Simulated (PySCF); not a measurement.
# Two-component Hartree-Fock for At⁶²⁺ (astatine, charge +62)

Start: [Ar] 3d5; 3d3/2 filled at m_j = -3/2, -1/2, +1/2, +3/2; 3d5/2 filled at m_j = +5/2. Calculated with PySCF 2.14 in an even-tempered Gaussian basis (15 s from 20 bohr⁻², ratio 2.8; 13 p from 26 bohr⁻², ratio 2.8; 8 d from 26 bohr⁻², ratio 2.8; 3 f from 86 bohr⁻², ratio 3): generalised Hartree-Fock with the X2C-1e Hamiltonian and a Gaussian nucleus; one run each with spin-orbit coupling (SO) switched off, then screened by Boettger's factors.

```
spinor shell  electrons  ε, spin-free (eV)  ε, screened SO (eV)  weight of nominal j (screened SO)  rms radius, screened SO (bohr)
       1s1/2          2          -100708.2            -100652.5                              1.000                          0.0172
       2s1/2          2           -21917.3             -21895.8                              1.000                          0.0691
       2p1/2          2           -19321.9             -21239.5                              1.000                          0.0582
       2p3/2          4           -19321.9             -18587.0                              1.000                          0.0666
       3s1/2          2            -8233.3              -8226.5                              1.000                           0.171
       3p1/2          2            -7468.8              -7966.1                              1.000                           0.162
       3p3/2          4            -7468.8              -7272.8                              1.000                           0.178
       3d3/2          4            -6851.0              -6912.5                              0.998                           0.152
       3d5/2          1            -6851.0              -6766.0                              1.000                           0.156
```

```tsv
quantity	spin-free	screened SO
E (hartree)	-19021.33222	-19076.37253
M_J	5/2	5/2
⟨J²⟩	8.750	8.752
⟨L²⟩	0.000	6.987
⟨S²⟩	8.750	2.661
```

Each row is a mean over spinors that exchange with the open shell spreads, by up to 34.525 eV (3p3/2).

Breit and QED terms are absent; they matter most for the inner s and p1/2 levels.

Densities and radii are taken from the X2C orbitals without a picture-change correction, which distorts them close to the nucleus.

Without spin-orbit coupling the j labels of p, d and f shells carry no meaning; the spin-free column gives the mean over the occupied spinors of each nl shell.

Of two timed runs behind this, the shorter took 6.6 s of wall time and the longer 20 s, on one thread of Arm Neoverse N1. The hosts were shared with other jobs, which can slow a run. Work shared with other runs, such as the integrals, isn't counted.
